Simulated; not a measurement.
Input:

Input:
```yaml
crystal:
  periodic: [false, false, false]
  atoms:
    - {symbol: Bi, position_ang: [-0.11470573, 0.00000000, 0.00000000]}
    - {symbol: Br, position_ang: [0.15000000, 0.00000000, 2.87420189]}
    - {symbol: Br, position_ang: [0.15000000, 0.00000000, -2.87420189]}
basis:
  gaussian:
    orbitals: def2-TZVP
hamiltonian:
  xc: b3lyp
  dispersion: d3bj
total_charge: -1
relax: {f_tol: 0.002, max_steps: 150}
```

**Question.** Predict the final energy.

**Answer.** -5363.24766 Eh (B3LYP-D3(BJ)/def2-TZVP). The basis has 146 functions. The run takes very roughly 110 core-seconds.
